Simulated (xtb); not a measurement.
Species: CH3N, SMILES `C[N]` (charge 0, multiplicity 3).

**Question.** Give a relaxed geometry from xtb with GFN2-xTB.

**Answer.** The end point of this relaxation (the atoms follow the SMILES, hydrogens last).
Bonded distances (Å): C1–N2 1.349, C1–H3 1.105, C1–H4 1.105, C1–H5 1.105. Bond angles (°): N2–C1–H3 111.3, N2–C1–H4 111.3, N2–C1–H5 111.3, H3–C1–H4 107.5, H3–C1–H5 107.5, H4–C1–H5 107.5.
